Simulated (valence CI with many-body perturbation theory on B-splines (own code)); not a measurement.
Forbidden lines of Rg³⁹⁺

Method: relativistic CI+MBPT: four valence electrons over a frozen Dirac-Fock core [Xe] 4f14, radial functions for each j: 9 s, 9 p, 10 d, 8 f, 5 g, 3 h, 1 i, with the one-electron correlation potential Σ1, the two-electron term Σ2, the three-electron term Σ3, Breit, model QED; selected CI, second order for the rest (own B-spline code, finite nucleus).

The last digits are not significant, and no measured levels were compared; by estimate large intervals hold to a few tenths of a per cent, small ones and those within an open d or f shell to about a per cent. The list stops below the first excitations out of the core. Only levels of the ground parity were solved; by the run's estimate the other parity begins above the list, which can be wrong where configurations are misplaced. The start configuration was taken from a lighter ion of the sequence.

Lines 1 to 50 of 103 in falling wavelength, among levels below 1039900 cm⁻¹, chosen from the decays that carry over 1 % of a level's rate. Wavelengths and rates use the calculated energies. Electric multipoles are in the length gauge, E1 and E2 with the static RPA response of the core. S is in atomic units (e²a₀⁴ for E2 and M2, e²a₀⁶ for E3), for M1 in squared Bohr magnetons. Weak lines are less certain than strong ones. Lines between different terms over intervals too small for the method are left out, as are lines whose strength nearly cancels. The highest levels of a list are the least certain.

Levels are named by their leading jj configuration (3d3/2^4 stands for four electrons in 3d with j = 3/2), which in mixed levels can hold well under half, so a name can repeat and another be missing. Letters in brackets count levels of one name in rising energy.

```csv
λ vac (Å),Upper,Lower,Type,A (s⁻¹),S (a.u.)
13290,(5d3/2^3 5d5/2) J=3,(5d3/2^3 5d5/2) J=2,M1,3.92e+00,2.39e+00
9884,(5d3/2^2 5d5/2^2) J=6,(5d3/2^2 5d5/2^2) J=5,M1,6.73e+00,3.13e+00
6729,(5d3/2^3 5d5/2) J=3,(5d3/2^3 5d5/2) J=4,M1,2.24e+01,1.77e+00
2438,(5d3/2^3 5d5/2) J=2,(5d3/2^3 5d5/2) J=1,M1,7.43e+02,2.00e+00
2230,(5d3/2^2 5d5/2^2) J=2 [d],(5d3/2^2 5d5/2^2) J=2 [c],M1,6.71e+02,1.38e+00
1304,(5d3/2^2 5d5/2^2) J=2 [d],(5d3/2^2 5d5/2^2) J=2 [b],M1,3.66e+02,1.50e-01
877.4,(5d3/2^2 5d5/2^2) J=2 [d],(5d3/2^2 5d5/2^2) J=3 [a],M1,7.76e+02,9.71e-02
742.5,(5d3/2^2 5d5/2^2) J=0 [b],(5d3/2^2 5d5/2^2) J=1,M1,9.91e+03,1.50e-01
453.2,(5d3/2 5d5/2^3) J=4 [a],(5d3/2^2 5d5/2^2) J=4 [c],M1,1.39e+04,4.33e-01
449.5,(5d3/2 5d5/2^3) J=3 [a],(5d3/2^2 5d5/2^2) J=4 [c],M1,1.88e+04,4.44e-01
447.7,(5d3/2 5d5/2^3) J=1 [b],(5d3/2^2 5d5/2^2) J=0 [b],M1,6.79e+04,6.78e-01
440.3,(5d3/2 5d5/2^3) J=2 [a],(5d3/2^2 5d5/2^2) J=2 [d],M1,1.50e+04,2.37e-01
429.4,(5d3/2 5d5/2^3) J=3 [b],(5d3/2^2 5d5/2^2) J=2 [d],M1,2.53e+04,5.19e-01
426.1,(5d3/2 5d5/2^3) J=3 [a],(5d3/2^2 5d5/2^2) J=2 [c],M1,1.64e+04,3.30e-01
392.8,(5d3/2^2 5d5/2^2) J=2 [a],(5d3/2^3 5d5/2) J=3,M1,1.64e+04,1.84e-01
381.6,(5d3/2^2 5d5/2^2) J=2 [a],(5d3/2^3 5d5/2) J=2,M1,1.35e+05,1.39e+00
376.7,(5d3/2 5d5/2^3) J=3 [b],(5d3/2^2 5d5/2^2) J=4 [c],M1,7.71e+03,1.07e-01
376.0,(5d3/2^2 5d5/2^2) J=4 [a],(5d3/2^3 5d5/2) J=3,M1,5.38e+04,9.54e-01
375.2,(5d3/2 5d5/2^3) J=3 [a],(5d3/2^2 5d5/2^2) J=2 [b],M1,2.10e+04,2.88e-01
374.5,(5d3/2 5d5/2^3) J=1 [b],(5d3/2^2 5d5/2^2) J=2 [d],M1,1.50e+05,8.78e-01
372.3,(5d3/2^2 5d5/2^2) J=3 [a],(5d3/2^3 5d5/2) J=3,M1,3.02e+05,4.05e+00
371.8,(5d3/2 5d5/2^3) J=3 [a],(5d3/2^2 5d5/2^2) J=4 [b],M1,4.38e+04,5.85e-01
371.5,(5d3/2 5d5/2^3) J=3 [c],(5d3/2^2 5d5/2^2) J=2 [d],M1,5.60e+04,7.45e-01
367.7,(5d3/2 5d5/2^3) J=2 [a],(5d3/2^2 5d5/2^2) J=2 [c],M1,3.18e+04,2.93e-01
367.5,(5d3/2 5d5/2^3) J=4 [a],(5d3/2^2 5d5/2^2) J=3 [b],M1,1.47e+04,2.43e-01
362.1,(5d3/2^2 5d5/2^2) J=3 [a],(5d3/2^3 5d5/2) J=2,M1,2.13e+05,2.63e+00
360.1,(5d3/2 5d5/2^3) J=3 [b],(5d3/2^2 5d5/2^2) J=2 [c],M1,1.28e+04,1.56e-01
359.6,(5d3/2 5d5/2^3) J=2 [b],(5d3/2^2 5d5/2^2) J=2 [d],M1,2.47e+04,2.13e-01
358.2,(5d3/2 5d5/2^3) J=1 [a],(5d3/2^2 5d5/2^2) J=2 [b],M1,3.85e+04,1.97e-01
356.1,(5d3/2^2 5d5/2^2) J=4 [a],(5d3/2^3 5d5/2) J=4,M1,4.68e+05,7.05e+00
355.6,(5d3/2^3 5d5/2) J=1,(5d3/2^4) J=0,M1,5.19e+05,2.60e+00
346.7,(5d3/2 5d5/2^3) J=5,(5d3/2^2 5d5/2^2) J=4 [b],M1,2.16e+05,3.66e+00
344.7,(5d3/2 5d5/2^3) J=4 [a],(5d3/2^2 5d5/2^2) J=5,M1,4.42e+04,6.04e-01
340.8,(5d3/2 5d5/2^3) J=1 [a],(5d3/2^2 5d5/2^2) J=1,M1,2.68e+05,1.18e+00
338.5,(5d3/2^2 5d5/2^2) J=5,(5d3/2^3 5d5/2) J=4,M1,2.52e+05,3.99e+00
335.0,(5d3/2^2 5d5/2^2) J=3 [b],(5d3/2^3 5d5/2) J=3,M1,7.49e+04,7.31e-01
334.3,(5d3/2^2 5d5/2^2) J=1,(5d3/2^3 5d5/2) J=2,M1,4.64e+05,1.93e+00
331.9,(5d3/2 5d5/2^3) J=5,(5d3/2^2 5d5/2^2) J=6,M1,1.09e+05,1.62e+00
331.4,(5d3/2 5d5/2^3) J=3 [c],(5d3/2^2 5d5/2^2) J=4 [c],M1,2.64e+05,2.49e+00
331.1,(5d3/2 5d5/2^3) J=4 [a],(5d3/2^2 5d5/2^2) J=3 [a],M1,2.37e+05,2.87e+00
329.9,(5d3/2^2 5d5/2^2) J=2 [a],(5d3/2^3 5d5/2) J=1,M1,7.07e+05,4.71e+00
329.5,(5d3/2^2 5d5/2^2) J=4 [b],(5d3/2^3 5d5/2) J=3,M1,1.01e+05,1.20e+00
329.2,(5d3/2 5d5/2^3) J=3 [a],(5d3/2^2 5d5/2^2) J=3 [a],M1,3.83e+05,3.55e+00
329.1,(5d3/2 5d5/2^3) J=2 [a],(5d3/2^2 5d5/2^2) J=2 [b],M1,2.37e+05,1.57e+00
328.7,(5d3/2 5d5/2^3) J=6,(5d3/2^2 5d5/2^2) J=6,M1,2.17e+05,3.71e+00
328.4,(5d3/2 5d5/2^3) J=4 [b],(5d3/2^2 5d5/2^2) J=4 [c],M1,1.63e+05,1.92e+00
328.3,(5d3/2^2 5d5/2^2) J=0 [a],(5d3/2^3 5d5/2) J=1,M1,1.14e+06,1.49e+00
328.2,(5d3/2 5d5/2^3) J=4 [a],(5d3/2^2 5d5/2^2) J=4 [a],M1,7.14e+05,8.42e+00
327.3,(5d3/2^2 5d5/2^2) J=6,(5d3/2^3 5d5/2) J=4,E2,4.88e+02,2.13e-02
326.9,(5d3/2^2 5d5/2^2) J=2 [b],(5d3/2^3 5d5/2) J=3,M1,3.34e+03,2.17e-02
```

The run behind this took 2.3 min of wall time on one thread of Intel Xeon Platinum 8375C (Ice Lake). The host was shared, so the time is rough.
